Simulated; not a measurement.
Values are calculated unless marked as measured or tabulated.
Task: Species: the californium ion Cf2+. Configuration: [Rn] 5f10 (the NIST ground configuration). Code: a radial shooting solver on a logarithmic mesh with Libxc functionals. Model: Dirac Kohn-Sham, PBE, spin-unpolarised, spherical densities, point nucleus; open shells fill j = l - 1/2 first. Some entries of the table are withheld. Estimate them.

orbital  occ.  eigenvalue (hartree)  <1/r> (bohr^-1)  r(max) (bohr)
1s1/2       2             -4978.338            139.0       0.007182
2s1/2       2             -953.0878            35.63        0.04389
2p1/2       2             -920.3663            35.45        0.03074
2p3/2       4             -726.5734            24.53        0.04050
3s1/2       2             -245.6764            12.84         0.1244
3p1/2       2             -230.8979            12.71         0.1147
3p3/2       4             -185.4982            9.808         0.1340
3d3/2       4             -162.8918            9.712         0.1025
3d5/2       6             -154.0507            9.171         0.1075
4s1/2       2             -65.18553            5.502         0.2761
4p1/2       2             -58.42273            5.380         0.2716
4p3/2       4             -46.21300            4.387         0.3081
4d3/2       4             -35.70201            4.213         0.2949
4d5/2       6             -33.51464            4.022         0.3050
4f5/2       6             -19.66744            3.778            (1)
4f7/2       8             -19.06804            3.706            (2)
5s1/2       2             -15.21791            2.484         0.5643
5p1/2       2             -12.47602            2.367         0.5772
5p3/2       4              -9.37676            1.989         0.6506
5d3/2       4              -5.40842            1.769            (3)
5d5/2       6              -4.94908            1.693            (4)
6s1/2       2              -2.57836            1.031          1.190
6p1/2       2              -1.77658           0.9102            (5)
6p3/2       4              -1.29970           0.7467            (6)
5f5/2       6              -0.69314            1.154         0.8646
5f7/2       4              -0.63368            1.116         0.8831
7s1/2       0                   (7)           0.3800            (8)
6d3/2       0              -0.49787           0.4827          2.095
6d5/2       0              -0.47032           0.4566          2.211
7p1/2       0              -0.41042           0.3184          3.523
7p3/2       0              -0.35127           0.2805          4.040

Result: 
(1) 4f5/2 r(max) (bohr): 0.2557
(2) 4f7/2 r(max) (bohr): 0.2600
(3) 5d3/2 r(max) (bohr): 0.6917
(4) 5d5/2 r(max) (bohr): 0.7149
(5) 6p1/2 r(max) (bohr): 1.293
(6) 6p3/2 r(max) (bohr): 1.508
(7) 7s1/2 eigenvalue (hartree): -0.56447
(8) 7s1/2 r(max) (bohr): 2.974

Cost: the calculation behind this needed 0.26 s on one thread (processor not recorded).
